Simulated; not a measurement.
Program: an electronic-structure code.

The input (input.yaml):

```yaml
crystal:
  periodic: [false, false, false]
  atoms:
    - { symbol: B, position_ang: [-0.053543, -0.458429, -0.252109] }
    - { symbol: H, position_ang: [0.02679, -0.962141, 0.845615] }
    - { symbol: O, position_ang: [1.033793, -0.287574, -1.078409] }
    - { symbol: H, position_ang: [1.857429, -0.518627, -0.612993] }
    - { symbol: "N", position_ang: [-1.326783, -0.028435, -0.728047] }
    - { symbol: H, position_ang: [-2.192014, -0.315381, -0.278955] }
    - { symbol: H, position_ang: [-1.450591, 0.282578, -1.691474] }
    - { symbol: O, position_ang: [-0.274405, 2.224802, 1.049972] }
    - { symbol: H, position_ang: [-0.781896, 1.706327, 0.383156] }
    - { symbol: H, position_ang: [-0.521578, 1.78128, 1.884744] }
basis:
  gaussian: { orbitals: "6-31G*" }
hamiltonian:
  xc: pbe
  dispersion: d4
neb:
  order_check: false
  images: 7
  f_tol: 0.05
  max_iterations: 8
  final_atoms:
    - { symbol: B, position_ang: [0.06110099, 0.44462175, -0.62298225] }
    - { symbol: H, position_ang: [-0.70999232, 0.49307733, 3.17601212] }
    - { symbol: O, position_ang: [1.29947286, -0.06871092, -0.97471918] }
    - { symbol: H, position_ang: [1.21318376, -0.8521734, -1.54593155] }
    - { symbol: "N", position_ang: [-1.17585184, -0.09198535, -1.10938296] }
    - { symbol: H, position_ang: [-1.2366031, -0.86877467, -1.761367] }
    - { symbol: H, position_ang: [-2.08955064, 0.25267035, -0.8288281] }
    - { symbol: O, position_ang: [0.1174491, 1.52972895, 0.2448949] }
    - { symbol: H, position_ang: [-0.76875065, 1.89236059, 0.42114833] }
    - { symbol: H, position_ang: [-0.39325616, 0.69358536, 2.52265569] }
  initial_path:
    images:
      - { positions_ang: [[-0.053543, -0.458429, -0.252109], [0.02679, -0.962141, 0.845615], [1.033793, -0.287574, -1.078409], [1.857429, -0.518627, -0.612993], [-1.326783, -0.028435, -0.728047], [-2.192014, -0.315381, -0.278955], [-1.450591, 0.282578, -1.691474], [-0.274405, 2.224802, 1.049972], [-0.781896, 1.706327, 0.383156], [-0.521578, 1.78128, 1.884744]] }
      - { positions_ang: [[-0.0402848, -0.3439102, -0.18873855], [0.01920283, -0.72097023, 1.01955301], [1.08084027, -0.21646893, -0.9841079], [1.77330553, -0.62789639, -0.67317529], [-1.33040536, -0.0213739, -0.74010637], [-2.14684913, -0.44043465, -0.37858556], [-1.48497795, 0.41576501, -1.62033276], [-0.25918599, 2.07098009, 0.92176046], [-0.87425528, 1.75863134, 0.36754029], [-0.42018812, 1.55007784, 1.79769266]] }
      - { positions_ang: [[-0.0270266, -0.22939139, -0.1253681], [0.01161566, -0.47979945, 1.19349103], [1.12788754, -0.14536386, -0.8898068], [1.68918207, -0.73716578, -0.73335758], [-1.33402773, -0.0143128, -0.75216574], [-2.10168425, -0.56548829, -0.47821612], [-1.5193649, 0.54895203, -1.54919152], [-0.24396699, 1.91715819, 0.79354893], [-0.96661455, 1.81093568, 0.35192458], [-0.31879824, 1.31887568, 1.71064133]] }
      - { positions_ang: [[-0.01376841, -0.11487259, -0.06199765], [0.00402849, -0.23862868, 1.36742904], [1.1749348, -0.07425878, -0.7955057], [1.6050586, -0.84643517, -0.79353987], [-1.33765009, -0.00725169, -0.76422511], [-2.05651938, -0.69054194, -0.57784668], [-1.55375184, 0.68213904, -1.47805029], [-0.22874798, 1.76333628, 0.66533739], [-1.05897383, 1.86324001, 0.33630887], [-0.21740836, 1.08767351, 1.62358999]] }
      - { positions_ang: [[-0.00051021, -0.00035378, 0.0013728], [-0.00355868, 0.0025421, 1.54136706], [1.22198207, -0.00315371, -0.7012046], [1.52093514, -0.95570456, -0.85372216], [-1.34127246, -0.00019059, -0.77628448], [-2.01135451, -0.81559559, -0.67747724], [-1.58813879, 0.81532606, -1.40690905], [-0.21352897, 1.60951437, 0.53712585], [-1.1513331, 1.91554435, 0.32069316], [-0.11601848, 0.85647135, 1.53653866]] }
      - { positions_ang: [[0.01489259, 0.1108901, -0.15471596], [-0.18016709, 0.12517591, 1.95002832], [1.24135477, -0.01954301, -0.76958324], [1.44399729, -0.92982177, -1.02677451], [-1.29991731, -0.02313928, -0.8595591], [-1.81766665, -0.82889036, -0.94844968], [-1.71349175, 0.67466213, -1.26238881], [-0.13078445, 1.58956802, 0.46406811], [-1.05568749, 1.90974841, 0.34580695], [-0.1853279, 0.81574985, 1.78306792]] }
      - { positions_ang: [[0.03029539, 0.22213398, -0.31080473], [-0.3567755, 0.24780971, 2.35868959], [1.26072746, -0.03593232, -0.83796189], [1.36705945, -0.90393898, -1.19982685], [-1.25856215, -0.04608797, -0.94283372], [-1.6239788, -0.84218513, -1.21942212], [-1.83884472, 0.5339982, -1.11786857], [-0.04803994, 1.56962166, 0.39101037], [-0.96004188, 1.90395247, 0.37092075], [-0.25463732, 0.77502836, 2.02959717]] }
      - { positions_ang: [[0.04569819, 0.33337787, -0.46689349], [-0.53338391, 0.37044352, 2.76735085], [1.28010016, -0.05232162, -0.90634054], [1.2901216, -0.87805619, -1.3728792], [-1.217207, -0.06903666, -1.02610834], [-1.43029095, -0.8554799, -1.49039456], [-1.96419768, 0.39333428, -0.97334834], [0.03470458, 1.54967531, 0.31795263], [-0.86439626, 1.89815653, 0.39603454], [-0.32394674, 0.73430686, 2.27612643]] }
      - { positions_ang: [[0.06110099, 0.44462175, -0.62298225], [-0.70999232, 0.49307733, 3.17601212], [1.29947286, -0.06871092, -0.97471918], [1.21318376, -0.8521734, -1.54593155], [-1.17585184, -0.09198535, -1.10938296], [-1.2366031, -0.86877467, -1.761367], [-2.08955064, 0.25267035, -0.8288281], [0.1174491, 1.52972895, 0.2448949], [-0.76875065, 1.89236059, 0.42114833], [-0.39325616, 0.69358536, 2.52265569]] }
  n_images: 5
```

Command:

```bash
$ dft run input.yaml --threads 1 --pin off --max-ram 2048MiB --backend cpu --events-out ev --progress --plain --runs-dir out
```

Does this input run?

The input was rejected before any iteration.

```
Error: YAML parse error: error: line 46 column 3: unknown field `n_images`, expected one of images, spring, climbing, order_check, relax_end_points, f_tol, exx_force_gate, max_iterations, max_displacement, density_extrapolation, optimiser, initial_path, freeze_fraction, magnetization_jump, magnetization_bend, levels_near_fermi, parallel_images, constraints, final_atoms
  --> <input>:46:3
   |
44 |       - { positions_ang: [[0.04569819, 0.33337787, -0.46689349], [-…
45 |       - { positions_ang: [[0.06110099, 0.44462175, -0.62298225], [-…
46 |   n_images: 5
   |   ^ unknown field `n_images`, expected one of images, spring, climbing, order_check, relax_end_points, f_tol, exx_force_gate, max_iterations, max_displacement, density_extrapolation, optimiser, initial_path, freeze_fraction, magnetization_jump, magnetization_bend, levels_near_fermi, parallel_images, constraints, final_atoms
```

Time and hardware: the PBE-D4/6-31G* path search behind this (10 atoms in its input) lasted 0.03 s of wall time on one thread of Arm Neoverse N1. The host was shared, and the program was a development build.
